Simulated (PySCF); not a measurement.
Isomers of C7H11N, one GFN2-xTB conformer each. Single-point energies are computed at PBE0/def2-SVPD (PySCF, gas phase, no added dispersion term), electronic only.

Question: Rank them by PBE0/def2-SVPD energy, lowest first (kcal/mol).
A. `[CH:1]#[C:2][C@H:3]1[CH2:4][C@H:5]([NH:6][CH3:7])[CH2:8]1` with C4–C5–N6–C7 180°, C2–C3–C4–C5 105°, C3–C4–C5–N6 128°, C4–C5–C8–C3 -11°, C2–C3–C8–C5 -104°
B. `[CH2:1]=[N:2][C@@:3]12[CH2:4][CH2:5][CH2:6][C@@H:7]1[CH2:8]2` with C1–N2–C3–C4 8°, N2–C3–C4–C5 160°, C3–C4–C5–C6 -28°, C4–C5–C6–C7 29°, C5–C6–C7–C8 47°
C. `[N:1]#[C:2][CH:3]1[CH2:4][CH2:5][CH2:6][CH2:7][CH2:8]1` with C2–C3–C4–C5 66°, C3–C4–C5–C6 57°, C4–C5–C6–C7 -58°, C5–C6–C7–C8 58°
D. `[CH2:1]=[CH:2]/[CH:3]=[C:4](/[CH:5]=[CH2:6])[CH2:7][NH2:8]` with C1–C2–C3–C4 178°, C3–C4–C5–C6 170°, C3–C4–C7–N8 -106°, C4–C7–N8–H 177° and 58°
E. `[H]/[N:2]=[CH:3]\[C@:4]12[CH2:5][CH2:6][C@H:7]([CH2:8]1)[CH2:9]2` with N2–C3–C4–C5 119°
F. `CC(C)(C)/C=C\C#N`

Answer: C (0.0), F (24.8), B (25.7), E (26.9), D (41.9), A (67.1).

As drawn, the lowest has a C≡N group, which the highest lacks; the highest has a four-membered ring, a C≡C bond and an N–H bond, which the lowest lacks. Neighbours under 2.5 kcal/mol apart (CC(C)(C)/C=C\C#N and C=N[C@@]12CCC[C@@H]1C2; C=N[C@@]12CCC[C@@H]1C2 and [H]/N=C\[C@]12CC[C@H](C1)C2) can change places with a better method, another conformer or zero-point energy. GFN2-xTB itself gives, in the same order: 0.0, 27.1, 13.6, 18.1, 54.2, 49.0. Both levels put the same isomer lowest; measured from each level's own lowest isomer, the values differ by up to 18.1 kcal/mol (C#C[C@H]1C[C@H](NC)C1: 49.0 against 67.1).

Q: Which frontier levels, dipoles and rotational constants go with these structures?

A: 
```tsv
SMILES	HOMO (eV, PBE0/def2-SVPD)	LUMO (eV)	dipole (D)	A, B, C (MHz)
N#CC1CCCCC1	-8.81	0.36	4.05	3041, 1816, 1607
CC(C)(C)/C=C\C#N	-7.95	-1.50	4.03	3615, 1393, 1288
C=N[C@@]12CCC[C@@H]1C2	-6.91	-0.15	1.48	3958, 1759, 1470
[H]/N=C\[C@]12CC[C@H](C1)C2	-7.22	-0.06	2.81	4299, 1685, 1568
C=C/C=C(/C=C)CN	-6.17	-1.38	1.31	3531, 1200, 944.3
C#C[C@H]1C[C@H](NC)C1	-6.51	0.76	1.22	5868, 1053, 1003
```

Cost: 6 timed runs behind this (TDDFT PBE0/def2-SVPD; inputs of 19 atoms) took 27 s to 1.7 min of wall time each (median 60 s), on one thread of various AMD EPYC and Intel Xeon processors (where recorded). Some hosts were shared with other jobs.
